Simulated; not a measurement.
`[Cl][AlH][O]P[SeH]` + H₂ → `P[SeH]` + `[OH][AlH][Cl]`  (hydrogenolysis of a P–O bond)

Isolated molecules relaxed with PBE0-D4/def2-TZVP; ΔE leaves out vibrations. CCSD(T)/CBS adds triple-zeta CCSD(T) − MP2 to the extrapolated MP2 energy (def2 sets, frozen cores). This one scheme is used for every species. DFT in def2-TZVPP. For Se outer-core shells are correlated without core-valence functions, which leaves a few kJ/mol of doubt a bond. Scalar relativity is left out up to krypton. Each species was taken in one conformer, which may not be the lowest. Close contacts that the SMILES don't draw, and that count in the energies: Se···Al 2.65 Å in `[Cl][AlH][O]P[SeH]`.

| level | ΔE (kJ/mol) |
| --- | --- |
| BHLYP-D4 | 15.4 |
| ωB97M-V | 18.1 |
| B2PLYP | 6.7 |
| HF/def2-TZVPP | -18.4 |

Problem. What does CCSD(T)/CBS give? (Best estimate.)

Solution. Computed: +18.5 kJ/mol. The listed levels differ from it by -3.1, -0.4, -11.8, -36.9 kJ/mol.

Largest T1 diagnostic among the species: 0.012.

From r2SCAN to r2SCAN0 (25 % exact exchange), in def2-TZVPP and without D4, ΔE moves by −6.1 kJ/mol. Leaving LDA and LC-ωPBE aside and taking each functional with its dispersion term where it has one, the values, not all of them listed here, spread over 24.8 kJ/mol, from B2PLYP to revPBE-D4. LDA lies +14.0 kJ/mol from PBE without D4. At CCSD(T), def2-SVP lies −25.3 kJ/mol from the extrapolated value and def2-TZVPP −4.9 kJ/mol.

CCSD(T)/CBS has its own doubt, a few kJ/mol and more with outer-core shells, so smaller differences from it don't rank the levels.

Wall times of runs on species here (2 to 8 atoms): CCSD(T)/def2-SVP single point (4 runs), 0.1 to 5.5 s each; PBE0-D4/def2-TZVPP single point (4 runs), 0.05 to 2.6 s each; wB97M-V/def2-TZVPP single point (4 runs), 0.15 to 8 s each; PBE0-D4/def2-TZVP vibrational analysis (4 runs), 0.15 s to 2 min each. They ran on 2 to 4 threads of Intel Xeon Platinum 8259CL (where recorded). Some hosts were shared, so the times are rough. The program was a development build.
